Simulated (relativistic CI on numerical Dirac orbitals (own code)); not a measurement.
One change at a time: Rg LXXXV

Base calculation: Dirac-Coulomb-Breit CI, orbitals from a KLI potential per configuration, model QED (radiative potential, 1s self-energy scaled to tabulated hydrogen-like ionisation energies up to Z = 110 and extrapolated), unscaled Slater integrals.

CI space (outside the closed core [Ne]): 3s2 3p6 3d9, 3s2 3p5 3d10, 3s 3p6 3d10, 3s2 3p6 3d8 4s, 3s2 3p6 3d8 4p, 3s2 3p6 3d8 4d, 3s2 3p4 3d10 4s, 3s2 3p5 3d9 4s, 3s2 3p6 3d8 4f, 3s2 3p6 3d7 4s2, 3s2 3p4 3d10 4p, 3s2 3p5 3d9 4p, 3s2 3p6 3d7 4s 4p, 3s2 3p4 3d10 4d, 3s2 3p6 3d7 4s 4d, 3s 3p5 3d10 4s. Levels of other configurations are missing.

The lowest level and the first level of each name with at least 55 % of one term (blank where a level has no safe partner in the second run):

```
                  Level  Base (eV)  Shift (eV)
     3s2 3p6 3d9 2D_5/2       0.00        0.00
     3s2 3p6 3d9 2D_3/2     457.31        0.00
   3s2 3p5 3d10 2P°_3/2    1126.60       -0.89
   3s2 3p5 3d10 2P°_1/2    3732.12       -0.93
  3s2 3p6 3d8 4s 4F_9/2    3955.47       -1.83
  3s2 3p6 3d8 4s 2F_7/2    3961.56       -1.82
  3s2 3p6 3d8 4s 2S_1/2    4011.59       -1.88
     3s 3p6 3d10 2S_1/2    4201.51       -0.89
 3s2 3p6 3d8 4p 2P°_1/2    4209.16       -2.28
  3s2 3p6 3d8 4s 4F_7/2    4413.25       -1.45
  3s2 3p6 3d8 4s 4F_5/2    4415.25       -1.45
  3s2 3p6 3d8 4s 2G_9/2    4435.66       -1.46
  3s2 3p6 3d8 4s 2G_7/2    4437.71       -1.46
  3s2 3p6 3d8 4s 2P_1/2    4444.85       -1.48
 3s2 3p6 3d8 4p 2H°_9/2    4632.72       -1.47
  3s2 3p6 3d8 4s 4F_3/2    4881.25       -1.08
 3s2 3p5 3d9 4s 4F°_9/2    5046.09       -3.14
 3s2 3p5 3d9 4s 2F°_7/2    5057.34       -3.11
3s2 3p6 3d8 4p 4G°_11/2    5108.95       -1.50
```

At this charge energies of transitions that change n are usually good to better than 1 %, and those within a shell (Δn = 0) to a few per cent.

(1) One thing was changed in a second run, which moved the levels as shown. Which?
A. non-relativistic limit
B. configuration mixing switched off
C. valence Slater integrals scaled by 0.9
D. one mean potential for all configurations
E. QED terms removed
F. Breit term removed

Answers

(1) D. One mean potential for all configurations. One potential for all configurations removes the relaxation of the orbitals, which moves whole configurations and changes the integrals a little.

LS names give the leading component of a level, which can be under half, so a name can repeat, a term be missing and a line seem to break the LS rules.

Of two timed runs behind this, the shorter took 1.3 s of wall time and the longer 1.8 s, on one thread (processor not recorded).
